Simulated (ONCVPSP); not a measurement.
## Which change was made? (Cm, ONCV)

Cm, optimised norm-conserving Vanderbilt (ONCV), made with ONCVPSP 4.0.1 (PBE, scalar-relativistic). Core [Xe] 4f14 5d10 5f7, reference 6s2 6p6 6d1 7s2. Waves: 6s+7s: rc 2.45 bohr, ncon 4, nbas 8, qcut 5.4 1/bohr, 3 projectors, debl 0.3 Ha; 6p: rc 2.00 bohr, ncon 3, nbas 6, qcut 5.9 1/bohr, 2 projectors, debl 2.9 Ha; 6d: rc 3.55 bohr, ncon 4, nbas 9, qcut 4.5 1/bohr, 2 projectors, debl 1 Ha. Local part: polynomial inside 1.35 bohr (lpopt 5, dvloc0 0 Ha). Core correction: Teter function fitted to the true core (icmod 2), fcfact 0.5.

Cutoffs, loose and tight: the cutoffs (Ha) at which the residual kinetic energy of the hardest occupied pseudo-wave falls to 1 and 0.1 mHa per electron. They do not see the model core or the augmentation charge, which bear on the density cutoff. Test errors are all-electron minus pseudo excitation energies from the reference, over the configurations 6s2 6p6 6d1 7s1; 6s2 6p6 6d1 7s0; 6s2 6p6 6d0 7s0; 6s2 6p6 6d2 7s0; variants that change the core or the reference have their own tests. The largest error is taken over the tests solved by every variant that gives reliable tests at all, those not shown here included: 6s2 6p6 6d1 7s0; 6s2 6p6 6d1 7s1; 6s2 6p6 6d2 7s0.

The base gives: outcome: generated; cutoff, loose: 13 Ha; cutoff, tight: 16 Ha; bound ghosts: none; GHOST(+) flags above zero: s, p, d; largest test error (meV): -3.0.

Task: After one change the result is: outcome: generated; cutoff, loose: 16 Ha; cutoff, tight: 36 Ha; bound ghosts: s, p; GHOST(+) flags above zero: s, d; largest test error (meV): +6.9. Which change was it?
A. all radii but the core radius scaled by about 0.79 (s 1.92, p 1.58, d 2.80 bohr); local potential polynomial inside 1.06 bohr (lpopt 5, dvloc0 0 Ha)
B. all radii but the core radius scaled by about 1.31 (s 3.20, p 2.62, d 4.64 bohr); local potential polynomial inside 1.76 bohr (lpopt 5, dvloc0 0 Ha)
C. all radii but the core radius scaled by about 1.19 (s 2.90, p 2.38, d 4.22 bohr); local potential polynomial inside 1.60 bohr (lpopt 5, dvloc0 0 Ha)
D. all radii but the core radius scaled by about 0.97 (s 2.38, p 1.94, d 3.44 bohr); local potential polynomial inside 1.30 bohr (lpopt 5, dvloc0 0 Ha)

Result: A. The others give: all radii but the core radius scaled by about 0.97 (s 2.38, p 1.94, d 3.44 bohr); local potential polynomial inside 1.30 bohr (lpopt 5, dvloc0 0 Ha) → outcome: generated; cutoff, loose: 13 Ha; cutoff, tight: 16 Ha; bound ghosts: s; GHOST(+) flags above zero: p, d; largest test error (meV): +2.4 | all radii but the core radius scaled by about 1.31 (s 3.20, p 2.62, d 4.64 bohr); local potential polynomial inside 1.76 bohr (lpopt 5, dvloc0 0 Ha) → outcome: generated; cutoff, loose: 7.9 Ha; cutoff, tight: 12 Ha; bound ghosts: none; GHOST(+) flags above zero: s; largest test error (meV): -18 | all radii but the core radius scaled by about 1.19 (s 2.90, p 2.38, d 4.22 bohr); local potential polynomial inside 1.60 bohr (lpopt 5, dvloc0 0 Ha) → outcome: generated; cutoff, loose: 10 Ha; cutoff, tight: 13 Ha; bound ghosts: none; GHOST(+) flags above zero: s, d; largest test error (meV): -11.

Timing: 5 timed runs behind this took 4.5 to 5.8 s of wall time each (median 4.8 s), on one thread (processor not recorded).
